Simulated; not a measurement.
Reactions of CH3FOSeSi (`FC1O[SiH2][Se]1`).

Calculated with an electronic-structure code (gas phase, PBE0-D4/def2-TZVP geometries, no zero-point term in ΔE). CCSD(T)/CBS adds triple-zeta CCSD(T) − MP2 to the extrapolated MP2 energy (def2 sets, frozen cores). This one scheme is used for every species, atoms too. DFT in def2-TZVPP. B3LYP here is the variant with VWN-RPA as its local correlation; programs differ in this. Open shells (•) are unrestricted, without spin–orbit coupling. Spin–orbit coupling would lower the free atoms: a little for C, F, O, Si; clearly for Se. For Se outer-core shells are correlated without core-valence functions, so the limit isn't a true one: a few kJ/mol of doubt a bond, and 10 to 20 or more in all where bonds break to atoms. Scalar relativity is left out up to krypton. One conformer a species, not always the lowest.

```json
{"reaction": "`FC1O[SiH2][Se]1` → `F[Si]1([SeH])CO1`", "B3LYP-D4 (kJ/mol)": "-117"}
{"reaction": "`FC1O[SiH2][Se]1` + NH₃ → `NC1O[SiH2][Se]1` + H–F", "B3LYP-D4 (kJ/mol)": "-11"}
{"reaction": "`FC1O[SiH2][Se]1` → C• + F• + 3 H• + O• + Se• + Si•", "B3LYP-D4 (kJ/mol)": "2841"}
{"reaction": "`FC1O[SiH2][Se]1` + H₂ → `C1O[SiH2][Se]1` + H–F", "B3LYP-D4 (kJ/mol)": "-57"}
```

(1) Give the CCSD(T)/CBS values in the same order. (Best estimate.)

Largest T1 diagnostic: 0.012, for `F[Si]1([SeH])CO1`.

## Answers

(1) Computed: -122, -20, 2874, -70 kJ/mol.

Wall times of runs on species here (2 to 10 atoms): PBE0-D4/def2-TZVPP single point (7 runs), 0.05 to 3.4 s each; CCSD(T)/def2-TZVPP single point (7 runs), 0.1 s to 3.6 min each. They ran on 2 to 4 threads of various AMD EPYC and Arm Neoverse processors (where recorded). Some hosts were shared, so the times are rough. The program was a development build.
